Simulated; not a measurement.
Reactions of `C[SiH]([SiH3])[SiH3]`.

Gas-phase electronic energies from the program, PBE0-D4/def2-TZVP geometries. CCSD(T)/CBS adds triple-zeta CCSD(T) − MP2 to the extrapolated MP2 energy (def2 sets, frozen cores). This one scheme is used for every species, atoms too. DFT in def2-TZVPP. Open shells (•) are unrestricted, without spin–orbit coupling. Spin–orbit coupling would lower the free atoms: a little for C, Si. Elements past krypton have def2 core potentials. For As, Sb, Se outer-core shells are correlated without core-valence functions, so the limit isn't a true one: a few kJ/mol of doubt a bond, and 10 to 20 or more in all where bonds break to atoms. Scalar relativity is left out up to krypton. Each species was taken in one conformer, which may not be the lowest. Close contacts that the SMILES don't draw, and that count in the energies: H···Al 1.96 Å in `C[SiH]([SiH3])[S][AlH2]`.

```csv
reaction,CCSD(T)/CBS(def2) (kJ/mol)
`C[SiH]([SiH3])[SiH3]` + `CF` → `FC[SiH]([SiH3])[SiH3]` + CH₄,13
`C[SiH]([SiH3])[SiH3]` + H–F → `F[SiH]([SiH3])[SiH3]` + CH₄,-118
`C[SiH]([SiH3])[SiH3]` + `[AlH3]` → `[AlH2][SiH]([SiH3])[SiH3]` + CH₄,-38
`C[SiH]([SiH3])[SiH3]` + `[AlH2][SH]` → `C[SiH]([SiH3])[S][AlH2]` + SiH₄,-67
`C[SiH]([SiH3])[SiH3]` + `[AsH3]` → `C[SiH]([SiH3])[AsH2]` + SiH₄,?
`C[SiH]([SiH3])[SiH3]` + H₂ → `[SiH3][SiH2][SiH3]` + CH₄,?
`C[SiH]([SiH3])[SiH3]` → `[CH3]`• + `[SiH3][SiH][SiH3]`•,?
`C[SiH]([SiH3])[SiH3]` + `[SbH3]` → `C[SiH]([SiH3])[SbH2]` + SiH₄,-42
`C[SiH]([SiH3])[SiH3]` → C• + 10 H• + 3 Si•,4404
`C[SiH]([SiH3])[SiH3]` + H₂Se → `C[SiH]([SiH3])[SeH]` + SiH₄,-64
```

(1) Fill in the missing values. (An estimate is asked.)

Largest T1 diagnostic: 0.015, for `[SiH3][SiH][SiH3]`•.

Answers

(1) The calculation gave: `C[SiH]([SiH3])[SiH3]` + `[AsH3]` → `C[SiH]([SiH3])[AsH2]` + SiH₄: -33.1 kJ/mol; `C[SiH]([SiH3])[SiH3]` + H₂ → `[SiH3][SiH2][SiH3]` + CH₄: -31.0 kJ/mol; `C[SiH]([SiH3])[SiH3]` → `[CH3]`• + `[SiH3][SiH][SiH3]`•: +362.3 kJ/mol.

Wall-clock times of runs on species here (2 to 14 atoms): PBE0-D4/def2-TZVPP single point (21 runs), 0.05 to 8 s each on 2 to 4 threads, plus one NVIDIA H100 GPU for one of the runs; PBE0-D4/def2-TZVP relaxation (21 runs), 0.15 to 65 s each on 2 to 4 threads, plus one NVIDIA H100 GPU for one of the runs. They ran on various AMD EPYC, Arm Neoverse and Intel Xeon processors (where recorded). Some hosts and some GPUs were shared, so the times are rough. The program was a development build.
